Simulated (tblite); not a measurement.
Compound: C5H7OP.
Bonds: O1–C2 (double), C2–P3 (double), P3–C4, C4–C5, C5–C6, C6–C7, C4–C7. Hydrogens: H8 on C4; H9, H10 on C5; H11, H12 on C6; H13, H14 on C7.

Computed with GFN2-xTB (tblite), gas phase: L-BFGS steps from a force-field or distance-geometry start until the largest atomic force falls under 0.01 eV/Å.

Step 29: E = -565.8317 eV
```
atom  x, y, z in Å  |  force x, y, z in eV/Å
O1      3.1234    0.9420   -0.6495   -0.025  -0.027  -0.001
C2      2.5461    0.1053   -0.0831    0.012   0.010   0.000
P3      1.9318   -1.1417    0.7876    0.012   0.042   0.005
C4      0.1084   -0.7170    0.6129    0.067  -0.015   0.041
C5     -0.5388   -0.7722   -0.7788    0.043  -0.037  -0.018
C6     -1.3154    0.5015   -0.4220   -0.045  -0.003  -0.016
C7     -0.3858    0.7302    0.7771    0.036  -0.003   0.037
H8     -0.3973   -1.3895    1.3092   -0.022  -0.025   0.034
H9      0.1728   -0.6019   -1.5830    0.043  -0.016  -0.038
H10    -1.1110   -1.6713   -0.9978   -0.053   0.044  -0.012
H11    -1.3176    1.2765   -1.1825    0.009   0.064  -0.018
H12    -2.3375    0.2998   -0.1182   -0.092  -0.032   0.012
H13     0.3797    1.4764    0.5765    0.030  -0.001  -0.009
H14    -0.8593    0.9616    1.7293   -0.014  -0.001  -0.018
```

Step 30: E = -565.8326 eV
```
atom  x, y, z in Å  |  force x, y, z in eV/Å
O1      3.1110    0.9436   -0.6526   -0.038  -0.050   0.014
C2      2.5417    0.1035   -0.0826    0.035   0.040  -0.018
P3      1.9335   -1.1435    0.7919   -0.020   0.043   0.004
C4      0.1087   -0.7181    0.6148    0.062  -0.015   0.020
C5     -0.5359   -0.7725   -0.7794    0.020  -0.015  -0.012
C6     -1.3141    0.5013   -0.4225   -0.032   0.001  -0.008
C7     -0.3839    0.7306    0.7768    0.031  -0.024   0.037
H8     -0.3986   -1.3890    1.3123   -0.016  -0.019   0.013
H9      0.1778   -0.6008   -1.5826    0.021  -0.028  -0.012
H10    -1.1126   -1.6689   -1.0015   -0.018   0.054  -0.003
H11    -1.3172    1.2797   -1.1802    0.009   0.039  -0.018
H12    -2.3369    0.2970   -0.1194   -0.059  -0.021   0.010
H13     0.3846    1.4743    0.5742   -0.002  -0.011   0.004
H14    -0.8589    0.9625    1.7286    0.005   0.008  -0.030
```

Step 31: E = -565.8333 eV
```
atom  x, y, z in Å  |  force x, y, z in eV/Å
O1      3.1038    0.9442   -0.6551   -0.010  -0.014  -0.012
C2      2.5391    0.1034   -0.0826    0.014   0.017  -0.002
P3      1.9343   -1.1425    0.7952   -0.025   0.023   0.014
C4      0.1093   -0.7197    0.6167    0.025  -0.012  -0.003
C5     -0.5339   -0.7730   -0.7797    0.000   0.015  -0.004
C6     -1.3138    0.5012   -0.4228   -0.010   0.004   0.003
C7     -0.3823    0.7298    0.7770    0.010  -0.028   0.013
H8     -0.3992   -1.3895    1.3153   -0.005  -0.012  -0.008
H9      0.1817   -0.6006   -1.5820    0.005  -0.035   0.005
H10    -1.1151   -1.6661   -1.0050    0.009   0.050   0.005
H11    -1.3167    1.2831   -1.1783    0.006   0.004  -0.004
H12    -2.3377    0.2946   -0.1208   -0.014  -0.008   0.003
H13     0.3885    1.4711    0.5720   -0.024  -0.015   0.015
H14    -0.8587    0.9636    1.7277    0.018   0.012  -0.026
```

**Question.** Estimate the geometry and energy of step 32. (The exact step hangs on the optimiser's Hessian estimate; all steps are aligned on step 31, rigid shifts and turns removed.)

**Answer.** E = -565.8335 eV, largest force 0.039 eV/Å
```
atom  x, y, z in Å  |  force x, y, z in eV/Å
O1      3.1012    0.9445   -0.6566    0.005   0.003  -0.024
C2      2.5382    0.1039   -0.0827   -0.003   0.003   0.008
P3      1.9338   -1.1411    0.7968   -0.009   0.011   0.018
C4      0.1095   -0.7209    0.6175   -0.002  -0.008  -0.009
C5     -0.5333   -0.7730   -0.7797   -0.002   0.024  -0.001
C6     -1.3137    0.5012   -0.4228    0.000   0.004   0.006
C7     -0.3815    0.7287    0.7773   -0.005  -0.017  -0.003
H8     -0.3997   -1.3902    1.3164   -0.001  -0.012  -0.015
H9      0.1833   -0.6007   -1.5810    0.003  -0.033   0.004
H10    -1.1159   -1.6644   -1.0067    0.011   0.037   0.008
H11    -1.3162    1.2844   -1.1776    0.005  -0.010   0.004
H12    -2.3382    0.2938   -0.1214    0.004  -0.002   0.001
H13     0.3900    1.4688    0.5711   -0.023  -0.010   0.017
H14    -0.8582    0.9645    1.7269    0.017   0.010  -0.013
```

The energy changes by -0.0002 eV. The first-order estimate −F·Δx gives -0.0003 eV and the mean of the old and new forces, exact on a quadratic surface, -0.0002 eV. The step makes an angle of 66° with the force vector and moves no atom by more than 0.003 Å.

The cost below is that of the whole relaxation. On one thread, Arm Neoverse N1 (aarch64), no GPU, on a shared host, this took 0.54 s of wall time.
